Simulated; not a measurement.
Values are calculated unless marked as measured or tabulated.
Species: the vanadium ion V2+. Configuration: [Ar] 3d3. Code: a radial shooting solver on a logarithmic mesh with Libxc functionals. Model: non-relativistic Kohn-Sham, PBE, spin-polarised, spherical densities, point nucleus; open shells are filled with parallel spins first.

Local quantities along the radius. ELF = 1/(1 + alpha^2) is the electron localisation function; alpha = (tau - tau_W)/tau_unif compares the Pauli kinetic energy density with that of the uniform gas (summed over spins).

r (bohr)    ELF    alpha
0.002506  1.000  0.01370
0.003263  1.000  0.01436
0.004249  1.000  0.01527
0.005533  1.000  0.01653
0.007205  1.000  0.01834
0.009382  1.000  0.02101
0.01222   0.999  0.02509
0.01591   0.999  0.03163
0.02071   0.998  0.04280
0.02697   0.996  0.06345
0.03512   0.989   0.1055
0.04573   0.961   0.2008
0.05955   0.841   0.4352
0.07754   0.515   0.9701
0.101     0.279    1.609
0.1315    0.350    1.363
0.1712    0.644   0.7443
0.2229    0.820   0.4689
0.2903    0.817   0.4733
0.3779    0.486    1.028
0.4921    0.139    2.488
0.6408    0.410    1.201
0.8344    0.785   0.5238
1.087     0.802   0.4967
1.415     0.634   0.7603
1.842     0.294    1.549
2.399     0.080    3.380
3.124     0.018    7.301
4.067     0.003    19.63
5.296     0.000    84.90

On this mesh the ELF has minima near r = 0.11, 0.49 bohr, which separate the shells, and maxima near 0.25 (0.84), 0.95 (0.82).

Timing: the calculation behind this needed 0.18 s on one thread (processor not recorded).
